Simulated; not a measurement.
Geometry (Å), basis def2-TZVP:
```xyz
11

C     -1.12534    -0.46550     0.73434
C     -0.34746     0.59538    -0.03576
F     -0.95734     0.84359    -1.24123
C      1.09284     0.14117    -0.24846
O      1.86133    -0.03409     0.65771
O      1.39624    -0.05161    -1.52383
H     -1.18326    -1.37903     0.14724
H     -0.61733    -0.66999     1.67192
H     -2.13308    -0.11088     0.93335
H     -0.33274     1.54727     0.51243
H      2.31664    -0.34355    -1.62321
```

Output of a run of the program:

```
Functional definition: B3LYP
integrals: 0.13 GiB planned
1218 factors; their error is unknown
mean field: 1.24 GiB planned
mean field evaluation 1: about -9998.5049 eV, gradient 7.4e1 eV
mean field evaluation 2: about -9990.3178 eV, gradient 9.9e1 eV
mean field evaluation 4: about -10008.0544 eV, gradient 6.0e0 eV
mean field evaluation 8: about -10008.1131 eV, gradient 1.4e-1 eV
mean field evaluation 16: about -10008.1115 eV, gradient 3.9e-4 eV
mean field -10008.11151998 eV, -367.7913146176 hartree, gradient 1.9e-5 eV, S^2 0.000000; 0 other end points of the search recorded, 0 dependent functions left out
the calculation of the forces begins
reference -10008.11176289 eV, -367.7913235444 hartree; 24, 24 occupied and 192, 192 virtual orbitals, 1218 factors
relax step   1: F+E_penalty+E_count = -10008.44417835 eV  Δ(F+E_penalty+E_count) = +0.000e0 eV  max|allowed force component| = 9.066e-1 eV/Å  Δτ_max = 0.0000 Å  (31 SCF iters, accepted)
these checks for a lower state are left out or cut short: starts, cluster_reference, orbital_swaps, neighbouring_geometries, increment
integrals: 0.13 GiB planned
1218 factors; their error is unknown
mean field: 1.24 GiB planned
mean field -10008.13015285 eV, -367.7919993630 hartree, gradient 2.5e-5 eV, S^2 0.000000; 0 other end points of the search recorded, 0 dependent functions left out
the calculation of the forces begins
reference -10008.13039581 eV, -367.7920082916 hartree; 24, 24 occupied and 192, 192 virtual orbitals, 1218 factors
relax step   2: F+E_penalty+E_count = -10008.46258006 eV  Δ(F+E_penalty+E_count) = -1.840e-2 eV  max|allowed force component| = 4.932e-1 eV/Å  Δτ_max = 0.0249 Å  (33 SCF iters, accepted)
these checks for a lower state are left out or cut short: starts, cluster_reference, orbital_swaps, neighbouring_geometries, increment
integrals: 0.13 GiB planned
1218 factors; their error is unknown
mean field: 1.24 GiB planned
mean field evaluation 32: about -10008.1364 eV, gradient 8.8e-3 eV
mean field -10008.13642766 eV, -367.7922299579 hartree, gradient 2.3e-5 eV, S^2 0.000000; 0 other end points of the search recorded, 0 dependent functions left out
the calculation of the forces begins
reference -10008.13667050 eV, -367.7922388823 hartree; 24, 24 occupied and 192, 192 virtual orbitals, 1218 factors
relax step   3: F+E_penalty+E_count = -10008.46849396 eV  Δ(F+E_penalty+E_count) = -5.914e-3 eV  max|allowed force component| = 2.053e-1 eV/Å  Δτ_max = 0.0281 Å  (33 SCF iters, accepted)
these checks for a lower state are left out or cut short: starts, cluster_reference, orbital_swaps, neighbouring_geometries, increment
integrals: 0.13 GiB planned
1218 factors; their error is unknown
mean field: 1.23 GiB planned
mean field -10008.13819191 eV, -367.7922947931 hartree, gradient 2.4e-5 eV, S^2 0.000000; 0 other end points of the search recorded, 0 dependent functions left out
the calculation of the forces begins
reference -10008.13843474 eV, -367.7923037169 hartree; 24, 24 occupied and 192, 192 virtual orbitals, 1218 factors
relax step   4: F+E_penalty+E_count = -10008.47022033 eV  Δ(F+E_penalty+E_count) = -1.726e-3 eV  max|allowed force component| = 8.013e-2 eV/Å  Δτ_max = 0.0150 Å  (32 SCF iters, accepted)
these checks for a lower state are left out or cut short: starts, cluster_reference, orbital_swaps, neighbouring_geometries, increment
integrals: 0.13 GiB planned
1218 factors; their error is unknown
mean field: 1.24 GiB planned
mean field -10008.13849906 eV, -367.7923060805 hartree, gradient 2.3e-5 eV, S^2 0.000000; 0 other end points of the search recorded, 0 dependent functions left out
the calculation of the forces begins
reference -10008.13874179 eV, -367.7923150006 hartree; 24, 24 occupied and 192, 192 virtual orbitals, 1218 factors
relax step   5: F+E_penalty+E_count = -10008.47067937 eV  Δ(F+E_penalty+E_count) = -4.590e-4 eV  max|allowed force component| = 3.073e-2 eV/Å  Δτ_max = 0.0040 Å  (34 SCF iters, accepted)
these checks for a lower state are left out or cut short: starts, cluster_reference, orbital_swaps, neighbouring_geometries, increment
integrals: 0.13 GiB planned
1218 factors; their error is unknown
mean field: 1.24 GiB planned
[...]
mean field -10008.13855309 eV, -367.7923080659 hartree, gradient 2.3e-5 eV, S^2 0.000000; 0 other end points of the search recorded, 0 dependent functions left out
the calculation of the forces begins
reference -10008.13879576 eV, -367.7923169841 hartree; 24, 24 occupied and 192, 192 virtual orbitals, 1218 factors
relax step   6: F+E_penalty+E_count = -10008.47078508 eV  Δ(F+E_penalty+E_count) = -1.057e-4 eV  max|allowed force component| = 9.220e-3 eV/Å  Δτ_max = 0.0035 Å  (34 SCF iters, accepted)
these checks for a lower state are left out or cut short: starts, cluster_reference, orbital_swaps, neighbouring_geometries, increment
integrals: 0.13 GiB planned
1218 factors; their error is unknown
mean field: 1.24 GiB planned
mean field -10008.13857593 eV, -367.7923089056 hartree, gradient 2.3e-5 eV, S^2 0.000000; 0 other end points of the search recorded, 0 dependent functions left out
the calculation of the forces begins
reference -10008.13881859 eV, -367.7923178232 hartree; 24, 24 occupied and 192, 192 virtual orbitals, 1218 factors
relax step   7: F+E_penalty+E_count = -10008.47082865 eV  Δ(F+E_penalty+E_count) = -4.358e-5 eV  max|allowed force component| = 5.614e-3 eV/Å  Δτ_max = 0.0036 Å  (34 SCF iters, accepted)
these checks for a lower state are left out or cut short: starts, cluster_reference, orbital_swaps, neighbouring_geometries, increment
integrals: 0.13 GiB planned
1218 factors; their error is unknown
mean field: 1.24 GiB planned
mean field evaluation 64: about -10008.1423 eV, gradient 2.2e-3 eV
mean field -10008.13857797 eV, -367.7923089804 hartree, gradient 2.4e-5 eV, S^2 0.000000; 0 other end points of the search recorded, 0 dependent functions left out
the calculation of the forces begins
reference -10008.13882067 eV, -367.7923178997 hartree; 24, 24 occupied and 192, 192 virtual orbitals, 1218 factors
relax step   8: F+E_penalty+E_count = -10008.47082243 eV  Δ(F+E_penalty+E_count) = +6.223e-6 eV  max|allowed force component| = 2.615e-2 eV/Å  Δτ_max = 0.0096 Å  (33 SCF iters, rejected (line search))
these checks for a lower state are left out or cut short: starts, cluster_reference, orbital_swaps, neighbouring_geometries, increment
integrals: 0.13 GiB planned
1218 factors; their error is unknown
mean field: 1.24 GiB planned
mean field -10008.13861798 eV, -367.7923104506 hartree, gradient 2.3e-5 eV, S^2 0.000000; 0 other end points of the search recorded, 0 dependent functions left out
the calculation of the forces begins
reference -10008.13886066 eV, -367.7923193692 hartree; 24, 24 occupied and 192, 192 virtual orbitals, 1218 factors
relax step   9: F+E_penalty+E_count = -10008.47087933 eV  Δ(F+E_penalty+E_count) = -5.067e-5 eV  max|allowed force component| = 4.537e-3 eV/Å  Δτ_max = 0.0048 Å  (34 SCF iters, accepted)
these checks for a lower state are left out or cut short: starts, cluster_reference, orbital_swaps, neighbouring_geometries, increment
integrals: 0.13 GiB planned
1218 factors; their error is unknown
mean field: 1.24 GiB planned
mean field -10008.13868943 eV, -367.7923130764 hartree, gradient 2.1e-5 eV, S^2 0.000000; 0 other end points of the search recorded, 0 dependent functions left out
the calculation of the forces begins
reference -10008.13893250 eV, -367.7923220093 hartree; 24, 24 occupied and 192, 192 virtual orbitals, 1218 factors
relax step  10: F+E_penalty+E_count = -10008.47104386 eV  Δ(F+E_penalty+E_count) = -1.645e-4 eV  max|allowed force component| = 1.160e-1 eV/Å  Δτ_max = 0.0780 Å  (32 SCF iters, accepted)
these checks for a lower state are left out or cut short: starts, cluster_reference, orbital_swaps, neighbouring_geometries, increment
integrals: 0.13 GiB planned
1218 factors; their error is unknown
mean field: 1.24 GiB planned
mean field -10008.13887401 eV, -367.7923198596 hartree, gradient 2.4e-5 eV, S^2 0.000000; 0 other end points of the search recorded, 0 dependent functions left out
the calculation of the forces begins
reference -10008.13911698 eV, -367.7923287887 hartree; 24, 24 occupied and 192, 192 virtual orbitals, 1218 factors
relax step  11: F+E_penalty+E_count = -10008.47126909 eV  Δ(F+E_penalty+E_count) = -2.252e-4 eV  max|allowed force component| = 3.584e-2 eV/Å  Δτ_max = 0.0148 Å  (33 SCF iters, accepted)
these checks for a lower state are left out or cut short: starts, cluster_reference, orbital_swaps, neighbouring_geometries, increment
integrals: 0.13 GiB planned
1218 factors; their error is unknown
mean field: 1.24 GiB planned
mean field evaluation 96: about -10008.1388 eV, gradient 2.4e-5 eV
mean field -10008.13879009 eV, -367.7923167757 hartree, gradient 2.4e-5 eV, S^2 0.000000; 0 other end points of the search recorded, 0 dependent functions left out
the calculation of the forces begins
reference -10008.13903305 eV, -367.7923257044 hartree; 24, 24 occupied and 192, 192 virtual orbitals, 1218 factors
relax step  12: F+E_penalty+E_count = -10008.47116653 eV  Δ(F+E_penalty+E_count) = +1.026e-4 eV  max|allowed force component| = 7.067e-2 eV/Å  Δτ_max = 0.0074 Å  (33 SCF iters, rejected (line search))
these checks for a lower state are left out or cut short: starts, cluster_reference, orbital_swaps, neighbouring_geometries, increment
integrals: 0.13 GiB planned
1218 factors; their error is unknown
mean field: 1.24 GiB planned
mean field -10008.13890406 eV, -367.7923209640 hartree, gradient 2.4e-5 eV, S^2 0.000000; 0 other end points of the search recorded, 0 dependent functions left out
the calculation of the forces begins
reference -10008.13914704 eV, -367.7923298932 hartree; 24, 24 occupied and 192, 192 virtual orbitals, 1218 factors
relax step  13: F+E_penalty+E_count = -10008.47130554 eV  Δ(F+E_penalty+E_count) = -3.645e-5 eV  max|allowed force component| = 1.084e-2 eV/Å  Δτ_max = 0.0036 Å  (34 SCF iters, accepted)
these checks for a lower state are left out or cut short: starts, cluster_reference, orbital_swaps, neighbouring_geometries, increment
integrals: 0.13 GiB planned
1218 factors; their error is unknown
mean field: 1.24 GiB planned
mean field -10008.13890367 eV, -367.7923209497 hartree, gradient 2.4e-5 eV, S^2 0.000000; 0 other end points of the search recorded, 0 dependent functions left out
the calculation of the forces begins
reference -10008.13914669 eV, -367.7923298805 hartree; 24, 24 occupied and 192, 192 virtual orbitals, 1218 factors
relax step  14: F+E_penalty+E_count = -10008.47132741 eV  Δ(F+E_penalty+E_count) = -2.187e-5 eV  max|allowed force component| = 4.654e-3 eV/Å  Δτ_max = 0.0107 Å  (33 SCF iters, accepted)
these checks for a lower state are left out or cut short: starts, cluster_reference, orbital_swaps, neighbouring_geometries, increment
integrals: 0.13 GiB planned
1218 factors; their error is unknown
mean field: 1.24 GiB planned
mean field -10008.13888402 eV, -367.7923202275 hartree, gradient 2.4e-5 eV, S^2 0.000000; 0 other end points of the search recorded, 0 dependent functions left out
the calculation of the forces begins
reference -10008.13912707 eV, -367.7923291596 hartree; 24, 24 occupied and 192, 192 virtual orbitals, 1218 factors
relax step  15: F+E_penalty+E_count = -10008.47133502 eV  Δ(F+E_penalty+E_count) = -7.614e-6 eV  max|allowed force component| = 3.155e-3 eV/Å  Δτ_max = 0.0100 Å  (33 SCF iters, accepted)
these checks for a lower state are left out or cut short: starts, cluster_reference, orbital_swaps, neighbouring_geometries, increment
integrals: 0.13 GiB planned
1218 factors; their error is unknown
mean field: 1.24 GiB planned
mean field -10008.13888181 eV, -367.7923201463 hartree, gradient 2.4e-5 eV, S^2 0.000000; 0 other end points of the search recorded, 0 dependent functions left out
the calculation of the forces begins
reference -10008.13912487 eV, -367.7923290785 hartree; 24, 24 occupied and 192, 192 virtual orbitals, 1218 factors
relax step  16: F+E_penalty+E_count = -10008.47133539 eV  Δ(F+E_penalty+E_count) = -3.695e-7 eV  max|allowed force component| = 1.583e-3 eV/Å  Δτ_max = 0.0006 Å  (34 SCF iters, accepted)
integrals: 0.13 GiB planned
1218 factors; their error is unknown
mean field: 1.24 GiB planned
mean field evaluation 128: about -10008.1385 eV, gradient 5.7e-1 eV
mean field -10008.13888181 eV, -367.7923201463 hartree, gradient 2.4e-5 eV, S^2 0.000000; 1 other end points of the search recorded, 0 dependent functions left out
the calculation of the forces begins
reference -10008.13912487 eV, -367.7923290785 hartree; 24, 24 occupied and 192, 192 virtual orbitals, 1218 factors
Total energy: -10008.47157845 eV, -367.8045465222 hartree
Atom 0 at    -1.118270    -0.472906     0.715148 Å, force    -0.000060    -0.000076    -0.000003 eV/Å
Atom 1 at    -0.345045     0.602771    -0.025700 Å, force     0.000290    -0.000310    -0.000114 eV/Å
Atom 2 at    -0.984369     0.894539    -1.223166 Å, force     0.000093     0.000028    -0.000113 eV/Å
Atom 3 at     1.093737     0.170009    -0.259532 Å, force    -0.000351     0.000598     0.001583 eV/Å
Atom 4 at     1.889112     0.081116     0.638948 Å, force    -0.000042    -0.000291    -0.001408 eV/Å
Atom 5 at     1.368815    -0.124557    -1.538046 Å, force     0.000089    -0.000203    -0.000449 eV/Å
Atom 6 at    -1.170764    -1.381411     0.114328 Å, force     0.000010     0.000132     0.000018 eV/Å
Atom 7 at    -0.625947    -0.697821     1.660561 Å, force     0.000005    -0.000008    -0.000041 eV/Å
Atom 8 at    -2.130202    -0.121712     0.913372 Å, force     0.000084     0.000003     0.000022 eV/Å
Atom 9 at    -0.305211     1.525125     0.558294 Å, force    -0.000068     0.000011    -0.000064 eV/Å
Atom 10 at     2.298636    -0.402380    -1.569722 Å, force    -0.000051     0.000116     0.000569 eV/Å
Dipole moment:    -0.040064    -0.128141     0.049957 e Å
```

### Question
Write an input that produces this run.

### Answer
This is not unique; one that fits is 
Input:
```yaml
crystal:
  periodic: [false, false, false]
  atoms:
    - {symbol: C, position_ang: [-1.12534199, -0.46549736, 0.73434145]}
    - {symbol: C, position_ang: [-0.34745933, 0.59537815, -0.03575955]}
    - {symbol: F, position_ang: [-0.95733668, 0.84358924, -1.24123274]}
    - {symbol: C, position_ang: [1.09283966, 0.14117164, -0.24846246]}
    - {symbol: O, position_ang: [1.86133384, -0.03409075, 0.65770758]}
    - {symbol: O, position_ang: [1.39623569, -0.05160644, -1.52383240]}
    - {symbol: H, position_ang: [-1.18326404, -1.37902923, 0.14724360]}
    - {symbol: H, position_ang: [-0.61733030, -0.66998698, 1.67191595]}
    - {symbol: H, position_ang: [-2.13307677, -0.11088037, 0.93335077]}
    - {symbol: H, position_ang: [-0.33274481, 1.54726943, 0.51242800]}
    - {symbol: H, position_ang: [2.31663714, -0.34354600, -1.62321384]}
basis:
  gaussian:
    orbitals: def2-TZVP
hamiltonian:
  xc: b3lyp
  dispersion: d3bj
relax: {f_tol: 0.002, max_steps: 150}
```
